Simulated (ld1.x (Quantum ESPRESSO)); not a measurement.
**PBEsol RRKJ dataset for Er, fully relativistic all-electron reference.**

ld1.x (Quantum ESPRESSO) 7.5 input, shortened:

```
&input
   title='Er', zed=68., rel=2, dft='PBESOL', iswitch=3,
   config='[Xe] 4f11 5d0 6s0 6p0', rel_dist='average'
 /
 &inputp
   pseudotype=2, tm=.false., lloc=2,
   nlcc=.true., new_core_ps=.true.
 /
4
6S  1  0   0.00   0.00  2.90  2.90  0.0
5P  2  1   6.00   0.00  2.45  2.45  0.0
4F  4  3  11.00   0.00  0.95  0.95  0.0
5D  3  2   0.00   0.00  2.05  2.05  0.0
 &test
   configts(1)='4f11 5p6 5d0 6s0 6p0'
 /
```

Open shells are filled in proportion to 2j + 1 (rel_dist='average').

All-electron outer shells of the reference configuration (PBEsol, scalar-relativistic, ld1.x):

| shell | level (eV) | outermost node (bohr) | outermost maximum (bohr) |
| --- | --- | --- | --- |
| 4d | -198.50 | 0.25 | 0.51 |
| 5s | -82.05 | 0.60 | 1.10 |
| 5p | -55.42 | 0.65 | 1.26 |
| 4f | -35.49 | – | 0.51 |
| 5d | -24.93 | 0.72 | 1.70 |
| 6s | -23.47 | 1.45 | 2.73 |
| 6p | -17.56 | 1.71 | 3.26 |

(1) Does the generator finish with these settings?

Answers

(1) No. ld1.x (Quantum ESPRESSO) 7.5 stopped with "compute_chi: n is too large": the Bessel-function wave could not be built (negative determinant in compute_phi), and the routine for χ then failed on it.

Run time: the run behind this lasted 0.62 s of wall time on one thread (processor not recorded).
